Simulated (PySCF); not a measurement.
One of the candidates below gave these computed data.

All candidates are C7H11N.

| technique | computed result |
| --- | --- |
| NMR, other nuclei | isotropic shieldings of nuclei other than C and H, by class: 227 (1 N) ppm [GIAO PBE0/pcSseg-1] |
| 13C NMR | chemical shifts (computed TMS as zero) by class: 148.4 (1 C), 146.5 (1 C), 140.1 (1 C), 139.9 (1 C), 126.5 (1 C), 126.3 (1 C), 43.7 (1 C) ppm [GIAO PBE0/pcSseg-1] |
| Dipole | 1.31 D [PBE0/def2-SVPD] |
| 1H NMR | chemical shifts (computed TMS as zero) by class: 7.07 (1 H), 6.50 (1 H), 6.50 (1 H), 6.21 (1 H), 5.71 (1 H), 5.62 (1 H), 5.53 (1 H), 3.99 (2 H), 0.50 (2 H) ppm [GIAO PBE0/pcSseg-1] |
| Polarisability | 110.1 au [PBE0/def2-SVPD] |
| UV, strongest line | among the 6 lowest singlet transitions: S2 at 4.81 eV (258 nm, f = 0.792) [TDDFT PBE0/def2-SVPD] |
| UV, first state | lowest singlet excitation: 4.40 eV (282 nm, f = 0.145) [TDDFT PBE0/def2-SVPD] |
| Rotational structure | rotational constants A, B, C: 3.531, 1.200, 0.944 GHz [GFN2-xTB] |
| Triplet | lowest triplet excitation (Tamm–Dancoff): 2.49 eV [TDA PBE0/def2-SVPD] |

Gas-phase values; electronic properties from PySCF, density fitting. Levels stand in brackets. The structure is a single GFN2-xTB conformer in the gas phase; no vibrational or solvent corrections. NMR classes are plain means over equivalent atoms (diastereotopic ones count apart unless rotation or inversion swaps them), as if these changed places fast.

**Question.** Which candidate is it?
A. `C=C/C=C(/C=C)CN`
B. `C=C(C)/C=N\C(=C)C`
C. `[H]/N=C\[C@]12CC[C@H](C1)C2`
D. `C=C(C1CC1)[C@H]1CN1`

**Answer.** A. It is `C=C/C=C(/C=C)CN`. Numbering: `[CH2:1]=[CH:2]/[CH:3]=[C:4](/[CH:5]=[CH2:6])[CH2:7][NH2:8]`. Its formula, C7H11N, gives 3 degrees of unsaturation: 0 rings and 3 π bonds in the structure found. 7 carbons fall into 7 classes; from least to most shielded: fully substituted alkene carbon [C4] (148.4 ppm), alkene CH carbon [C5] (146.5 ppm), alkene CH carbon [C3] (140.1 ppm), alkene CH carbon [C2] (139.9 ppm), terminal =CH2 carbon [C6] (126.5 ppm), terminal =CH2 carbon [C1] (126.3 ppm), sp3 carbon bound to nitrogen [C7] (43.7 ppm). Hydrogen classes from least to most shielded: 1 H on an alkene CH carbon, C2 (7.07 ppm), 1 H on an alkene CH carbon, C5 (6.50 ppm), 1 H on a terminal =CH2 carbon, C6 (6.50 ppm), 1 H on an alkene CH carbon, C3 (6.21 ppm), 1 H on a terminal =CH2 carbon, C6 (5.71 ppm), 1 H on a terminal =CH2 carbon, C1 (5.62 ppm), 1 H on a terminal =CH2 carbon, C1 (5.53 ppm), 2 H on an sp3 carbon bound to nitrogen, C7 (3.99 ppm, a mean of values up to 0.7 ppm apart in this geometry), 2 H on a primary amine nitrogen, N8 (0.50 ppm). The other shieldings belong to: 227 ppm, primary amine nitrogen [N8]. The optimised geometry has point group C1 and is an asymmetric top.

The others, at the same levels:
- `C=C(C1CC1)[C@H]1CN1` fails: its computed 13C shifts are 163.9 (1 C), 106.7 (1 C), 34.6 (1 C), 24.6 (1 C), 17.3 (1 C), 13.2 (1 C), 7.8 (1 C) ppm, 1H shifts are 5.14 (1 H), 4.48 (1 H), 2.70 (1 H), 1.93 (1 H), 1.82 (1 H), 1.35 (1 H), 0.85 (1 H), 0.77 (1 H), 0.55 (1 H), 0.43 (1 H), 0.27 (1 H) ppm and smallest rotational constant is 1.252 GHz (against 0.944 GHz).
- `[H]/N=C\[C@]12CC[C@H](C1)C2` fails: it has 6 carbon classes against 7; its computed 13C shifts are 180.1 (1 C), 58.7 (1 C), 40.7 (2 C), 37.2 (1 C), 32.7 (1 C), 31.4 (1 C) ppm, 1H shifts are 10.70 (1 H), 8.18 (1 H), 2.34 (1 H), 1.83 (2 H), 1.66 (2 H), 1.44 (2 H), 1.00 (2 H) ppm and lowest singlet excitation is 5.16 eV (240 nm, f = 0.002) (against 4.40 eV).
- `C=C(C)/C=N\C(=C)C` fails: its computed 13C shifts are 159.2 (1 C), 158.1 (1 C), 150.2 (1 C), 135.7 (1 C), 92.1 (1 C), 25.7 (1 C), 23.5 (1 C) ppm, 1H shifts are 7.66 (1 H), 5.88 (1 H), 5.66 (1 H), 4.02 (1 H), 3.79 (1 H), 2.09 (3 H), 2.04 (3 H) ppm and rotational constant A is 3.965 GHz (against 3.531 GHz).

Each candidate is one conformer, not necessarily the lowest. Dipoles, sizes and rotational constants follow the conformer. The torsions of the flexible species, by atom-mapped SMILES:
- `[CH2:1]=[CH:2]/[CH:3]=[C:4](/[CH:5]=[CH2:6])[CH2:7][NH2:8]`: C1–C2–C3–C4 178°, C3–C4–C5–C6 170°, C3–C4–C7–N8 -106°, H–N8–C7–C4 177°, H–N8–C7–C4 58°
- `[CH2:1]=[C:2]([CH:3]1[CH2:4][CH2:5]1)[C@H:6]1[CH2:7][NH:8]1`: C1–C2–C3–C4 -43°, C1–C2–C6–C7 129°
- `[CH2:1]=[C:2]([CH3:3])/[CH:4]=[N:5]\[C:6](=[CH2:7])[CH3:8]`: C1–C2–C4–N5 172°, C4–N5–C6–C7 -69°

The conformers of `[H]/N=C\[C@]12CC[C@H](C1)C2` aren't listed.

Wall-clock times with 19 atoms in the input: TDDFT PBE0/def2-SVPD (2 runs), 27 to 61 s each; PBE0/pcSseg-1 NMR shielding (4 runs), 33 to 80 s each. They ran on one thread of various AMD EPYC, Arm Neoverse and Intel Xeon processors (where recorded). This isn't a like-for-like benchmark. Some hosts were shared with other jobs.
